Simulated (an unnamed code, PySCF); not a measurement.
C3H11GaN2 (SMILES C[NH][Ga]([CH3])[NH]C), singlet, at a GFN2-xTB geometry (such geometries of metal compounds can be far from the true shape). Base run: CASSCF(2,4)/STO-3G in PySCF.

The PySCF input:
```python
from pyscf import gto, scf, mcscf
import numpy

mol = gto.Mole()
mol.atom = '''
    Ga    0.150326    0.207868    0.222533
    C     0.617761    1.959350    1.117251
    H     1.339417    1.799012    1.919707
    H    -0.276093    2.423496    1.538271
    H     1.048550    2.653720    0.393414
    N    -1.030446    0.097675   -1.178266
    C    -1.759526    1.191732   -1.807133
    H    -1.264852   -0.788774   -1.609610
    H    -2.844377    1.063301   -1.715028
    H    -1.515623    1.281677   -2.872175
    H    -1.484789    2.127279   -1.315246
    N     0.910457   -1.368818    0.772514
    C     0.736668   -2.732410    0.288397
    H     1.555214   -1.345583    1.555220
    H     0.325077   -3.388435    1.064401
    H     1.685142   -3.161272   -0.055442
    H     0.042743   -2.722351   -0.552870
'''
mol.basis = 'sto-3g'
mol.charge = 0
mol.spin = 0
mol.verbose = 4
mol.build()

mf = scf.RHF(mol)
mf.kernel()
mc = mcscf.CASSCF(mf, 4, 2)
mc.fix_spin_(ss=0.0)
mc.kernel()
occ = numpy.linalg.eigvalsh(mc.fcisolver.make_rdm1(mc.ci, mc.ncas, mc.nelecas))[::-1]
ss = mc.fcisolver.spin_square(mc.ci, mc.ncas, mc.nelecas)[0]
print('natural occupations', occ.round(4), ' <S^2>', round(ss, 4))
```

Programs used: unnamed code, PySCF; a row that names a program was run with it.

The base run was repeated with changes; each row names its change, and settings that it needs were set with it.

| change | ΔE vs base (mEh) | natural occupations | <S^2> of the state | outcome |
|---|---|---|---|---|
| base | 0.000 | 1.98 0.02 0.00 0.00 | 0.00 | converged |
| fix_spin_ = off | 0.000 | 1.98 0.02 0.00 0.00 | 0.00 | converged |
| conv_tol = 1e-5 | 0.007 | 1.98 0.02 0.00 0.00 | 0.00 | converged |
| orbitals = fixed (CASCI); correction = SC-NEVPT2 | (withheld) | 1.99 0.01 0.00 0.00 | 0.00 | converged |
| start = MP2 natural orbitals | 0.000 | 1.98 0.02 0.00 0.00 | 0.00 | converged |
| active space = 6 electrons, 5 orbitals | - | - | - | not converged |
| active space = 8 electrons, 6 orbitals | (withheld) | (withheld) | 0.00 | converged |
| active space = 6 electrons, 7 orbitals | - | - | - | not converged |
| active space = 6 electrons, 6 orbitals | - | - | - | not converged |
| orbitals = fixed (CASCI) | 9.337 | 1.99 0.01 0.00 0.00 | 0.00 | converged |
| code = unnamed | -3.669 | - | - | converged |

Question: Fill in the missing entries.

Answer: 
- orbitals = fixed (CASCI); correction = SC-NEVPT2, ΔE vs base (mEh): -296.2
- active space = 8 electrons, 6 orbitals, ΔE vs base (mEh): -22.554
- active space = 8 electrons, 6 orbitals, natural occupations: 2.00 1.99 1.98 1.96 0.05 0.02

Active orbitals are taken around the Fermi level unless the row says otherwise; CASSCF can end in different local minima, and two programs can end on different orbitals. State-averaged rows give the lowest state.
